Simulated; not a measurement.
Reactions of `BN(CC)[Si](C)(C)C`.

Isolated molecules relaxed with PBE0-D4/def2-TZVP; ΔE leaves out vibrations. CCSD(T)/CBS adds triple-zeta CCSD(T) − MP2 to the extrapolated MP2 energy (def2 sets, frozen cores). This one scheme is used for every species. For Ge, Ti outer-core shells are correlated without core-valence functions, which leaves a few kJ/mol of doubt a bond. Scalar relativity is left out up to krypton. Each species was taken in one conformer, which may not be the lowest.

**Question.** Order these by ΔE at CCSD(T)/CBS, lowest first. (An estimate is asked.)
A. `BN(CC)[Si](C)(C)C` + `CCO` → `CCO[Si](C)(C)C` + `BNCC`
B. `BN(CC)[Si](C)(C)C` + `FB[O][GeH3]` → `C[Si](C)(C)OBF` + `B[N]([GeH3])CC`
C. `BN(CC)[Si](C)(C)C` → `BN([SiH2]C)C(C)(C)C`
D. `BN(CC)[Si](C)(C)C` + `P[SiH2]Cl` → `C[Si](C)(C)P` + `BN(CC)[SiH2]Cl`
E. `BN(CC)[Si](C)(C)C` + CH₄ → `C[SiH](C)C` + `BN(C)CC`
F. `BN(CC)[Si](C)(C)C` + `[OH][Ti]([F])([F])[F]` → `C[Si](C)(C)[O][Ti]([F])([F])[F]` + `BNCC`
G. `BN(CC)[Si](C)(C)C` + `CF` → `C[Si](C)(C)F` + `BN(C)CC`
H. `BN(CC)[Si](C)(C)C` → `BN(C(C)C)[SiH](C)C`

**Answer.** G (-132.2 kJ/mol), F (-95.6 kJ/mol), A (-57.6 kJ/mol), B (-37.0 kJ/mol), D (-5.7 kJ/mol), H (+37.5 kJ/mol), C (+83.4 kJ/mol), E (+125.2 kJ/mol).

Largest T1 diagnostic: 0.023, for `[OH][Ti]([F])([F])[F]`.

Wall-clock times of runs on species here: PBE0-D4/def2-TZVP vibrational analysis (12 runs), 1.7 s to 17 min each. They ran on 2 to 4 threads of various AMD EPYC, Arm Neoverse and Intel Xeon processors (where recorded), plus one NVIDIA H100 GPU for one of the runs. Some shared hosts and GPUs; development build.
